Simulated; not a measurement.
Db IV, configuration [Rn] 5f14 6d2 (the NIST ground configuration). Method: Dirac Kohn-Sham, PBE, spin-unpolarised, spherical densities, point nucleus; open shells fill j = l - 1/2 first; computed with a radial shooting solver on a logarithmic mesh with Libxc functionals.

Normalised radial functions P(r) = r R(r) (large component), r in bohr:

| r | 6d3/2 | 6d5/2 |
|---|---|---|
| 0.00102 | 0.0001 | 0.0000 |
| 0.00161 | 0.0001 | 0.0000 |
| 0.00254 | 0.0004 | 0.0001 |
| 0.004008 | 0.0010 | 0.0004 |
| 0.006374 | 0.0029 | 0.0015 |
| 0.01006 | 0.0081 | 0.0051 |
| 0.01587 | 0.0219 | 0.0157 |
| 0.02503 | 0.0545 | 0.0430 |
| 0.0395 | 0.1141 | 0.0977 |
| 0.06232 | 0.1728 | 0.1605 |
| 0.09832 | 0.1178 | 0.1280 |
| 0.1551 | -0.1237 | -0.0933 |
| 0.2448 | -0.2179 | -0.2198 |
| 0.3862 | 0.1736 | 0.1282 |
| 0.6093 | 0.3152 | 0.3244 |
| 0.969 | -0.3066 | -0.2285 |
| 1.529 | -0.7773 | -0.7355 |
| 2.412 | -0.6153 | -0.6417 |
| 3.806 | -0.2127 | -0.2455 |
| 6.004 | -0.0225 | -0.0295 |

6d3/2: eigenvalue -27.987 eV, 3 radial nodes at r = 0.126, 0.328, 0.799 bohr, <r> = 2.02 bohr, 90 % of the charge inside 3.01 bohr. 6d5/2 (empty): eigenvalue -26.356 eV, 3 radial nodes at r = 0.132, 0.341, 0.833 bohr, <r> = 2.12 bohr, 90 % of the charge inside 3.17 bohr.

Run time: the calculation behind this took 0.31 s on one thread (processor not recorded).
